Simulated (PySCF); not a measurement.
An unknown shows these calculated signals:

1H NMR (500 MHz, computed): δ 6.48 (m, 1H), 5.91 (m, 1H), 5.78 (m, 1H), 5.58 (m, 1H).

13C{1H} NMR (computed): δ 167.8 (C), 160.3 (C), 142.7 (CH), 120.6 (C), 120.1 (CH), 118.2 (CH), 110.9 (CH).

- PBE0/pcSseg-1 with gauge-including orbitals
- coordinates at the GFN2-xTB level
- run in PySCF 2.14
- one computed conformer, non-relativistic, in vacuum

Chemical shifts δ = σref − σ; TMS for 1H (σ = 31.72 ppm), 13C (σ = 186.93 ppm), all at this level.

Q: Which of these does the molecule contain: a heteroaromatic ring, a non-aromatic C=C double bond, an S-methyl group, an ester, a nitrile?

A: 
- A heteroaromatic ring: no.
- A non-aromatic C=C double bond: yes.
- An S-methyl group: no.
- An ester: no.
- A nitrile: yes (δC 120.6).

The data belong to SMILES N#C/C=C1/C=CC=C1F, C$_{7}$H$_{4}$FN; they needn't prove each group on their own.

Carbon signals by region: 2 in the far downfield region (above 160 ppm), 5 in the sp2 and nitrile region (100–160 ppm). Above 160 ppm: 167.8, fully substituted alkene carbon, 160.3, fully substituted alkene carbon.

Splittings by 19F in the carbon and heteronuclear signals aren't shown, as no couplings were computed. Shifts are as computed. Against solution values, carbons near 30 ppm lie about +3 ppm off and those near 130 ppm about +5 ppm. Of 1211 compounds with measured shifts, 218 miss one by over three times the rms of a fit or turn the order of signals round; such compounds aren't used in these exercises. Multiplicities follow the n + 1 count of equivalent neighbours, as no J values were calculated; m marks all less simple cases, F and P coupling included.

Run time: the PBE0/pcSseg-1 NMR shielding run behind this (13 atoms in its input) took 69 s of wall time on one thread of Intel Xeon at 2.5 GHz, with a peak memory of 0.77 GiB. The host was shared with other jobs, which can slow a run.
